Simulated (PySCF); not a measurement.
A side-by-side comparison of computed properties.

First species: 4-methyl-1,3-dioxolane, C₄H₈O₂.
SMILES: `C[C@H]1COCO1`

Second species: C5H7FSi.
InChI=1S/C5H7FSi/c1-2-7-4-3-5(7)6/h1,5,7H,3-4H2/t5-,7+/m0/s1

Levels: wB97X-D/def2-SVPD for HOMO energy, LUMO energy, HOMO–LUMO gap and static isotropic polarisability; TDDFT wB97X-D/def2-SVPD for lowest singlet excitation; TDA wB97X-D/def2-SVPD for lowest triplet excitation (Tamm–Dancoff). Geometries: GFN2-xTB. All species are isolated and taken at one optimised geometry, non-relativistic unless stated. Electronic properties by PySCF.

**Question.** Which of the two has the higher T1 energy, and by how much?

**Answer.** The first: 7.51 eV against 5.02 eV, a difference of 2.49 eV.

**Question.** Which of the two has the higher static isotropic polarisability, and by how much?

**Answer.** The second: 81.4 au against 54.6 au, a difference of 26.8 au.

**Question.** Which of the two has the higher HOMO–LUMO gap, and by how much?

**Answer.** The first: 11.87 eV against 10.63 eV, a difference of 1.24 eV.

**Question.** Which has the higher S1 energy?

**Answer.** The first: 7.62 eV against 5.94 eV, a difference of 1.68 eV.

**Question.** Which has the higher LUMO energy?

**Answer.** The first: 2.36 eV against 1.11 eV, a difference of 1.25 eV.

On the first: The vertical singlet–triplet gap S1 − T1 is 0.11 eV (TDDFT singlet less Tamm–Dancoff triplet; S1: HOMO→LUMO, weight 0.72; T1: HOMO→LUMO, weight 0.68). S1 lies 4.25 eV below the HOMO–LUMO gap; its leading configuration is HOMO→LUMO, weight 0.72.

On the second: The principal polarisabilities are 69.3, 70.7 and 104.1 au; their mean is the isotropic value. S1 lies 4.69 eV below the HOMO–LUMO gap; its leading configuration is HOMO−1→LUMO, weight 0.44.

One conformer stands for the species.

Cost: of two timed runs behind this (TDDFT wB97X-D/def2-SVPD; inputs of 14 atoms), the shorter needed 33 s of wall time and the longer 60 s, on one thread of Arm Neoverse N1 (where recorded). Some hosts were shared, so the times are rough.
